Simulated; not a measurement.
All-electron atom: Fm I in [Rn] 5f11 6d1 7s1 7p1 (not the ground configuration).

All-electron calculation, Dirac Kohn-Sham, PBEsol, spin-unpolarised, spherical densities, finite nucleus; open shells are shared between the two j in proportion to 2j + 1; Fermi nuclear charge, rms radius 5.89 fm (estimated from 0.836 A^(1/3) + 0.57 fm). Program: a radial shooting solver on a logarithmic mesh with Libxc functionals.

Energy parts (hartree):
| part | energy |
|---|---|
| total | -34872.6505 |
| kinetic | 44874.1362 |
| electron-nucleus | -92028.2928 |
| Hartree | 12833.8028 |
| exchange-correlation | -552.2967 |

Orbitals (lengths in bohr, moments of r in powers of bohr; <r^-3> diverges for s and p1/2; r(90%) holds 90 % of the orbital's charge):
orbital      occ.  eigenvalue (hartree)  r(90%)      <r^2>      <r>  <r^-3>
1s1/2           2             -5222.083  0.0225  0.0002053  0.01201       -
2s1/2           2             -1007.852  0.0789   0.002979  0.04949       -
2p1/2           2             -976.3421  0.0677   0.002005  0.03951       -
2p3/2           4             -761.6122  0.0828   0.003160  0.05089   48040
3s1/2           2             -261.1468   0.192    0.01935   0.1294       -
3p1/2           2             -246.3657   0.184    0.01719   0.1209       -
3p3/2           4             -195.8221   0.212    0.02321   0.1412   12370
3d3/2           4             -172.4798   0.188    0.01723   0.1211    2220
3d5/2           6             -162.7641   0.196    0.01880   0.1270    1619
4s1/2           2             -69.77064   0.400    0.08823   0.2793       -
4p1/2           2             -62.86362   0.400    0.08692   0.2760       -
4p3/2           4             -49.13928   0.454     0.1126   0.3148    3417
4d3/2           4             -38.20938   0.456     0.1096   0.3085   586.5
4d5/2           6             -35.77221   0.471     0.1174   0.3196   414.8
4f5/2           6             -21.36479   0.464     0.1062   0.3022   107.6
4f7/2           8             -20.68775   0.472     0.1098   0.3075   99.50
5s1/2           2             -16.20350   0.800     0.3601   0.5673       -
5p1/2           2             -13.34003   0.830     0.3832   0.5839       -
5p3/2           4              -9.77432   0.945     0.4970   0.6653   882.2
5d3/2           4              -5.57413    1.05     0.5998   0.7267   130.0
5d5/2           6              -5.04548    1.10     0.6465   0.7544   90.12
5f5/2     4.71429              -0.45370    1.69      1.374    1.060   12.74
5f7/2     6.28571              -0.37773    1.76      1.482    1.097   11.36
6s1/2           2              -2.40109    1.77      1.732    1.245       -
6p1/2           2              -1.53737    1.99      2.148    1.381       -
6p3/2           4              -0.97223    2.40      3.085    1.653   128.9
6d3/2         0.4              -0.12164    4.57      9.765    2.833   6.858
6d5/2         0.6              -0.09588    5.07      11.88    3.114   4.123
7s1/2           1              -0.21709    5.21      14.17    3.536       -
7p1/2    0.333333              -0.09245    7.03      25.14    4.680       -
7p3/2    0.666667              -0.05978    8.54      37.22    5.696   7.404

The highest occupied level is 7p3/2 at -1.627 eV. Summed over all electrons, <r^2> = 107.9 bohr^2, which gives a Langevin (diamagnetic) susceptibility term of -85.4 x 10^-6 cm^3/mol. The density falls to 0.001 e/bohr^3 at r = 5.30 bohr.

The run behind this needed 0.18 s on one thread (processor not recorded).
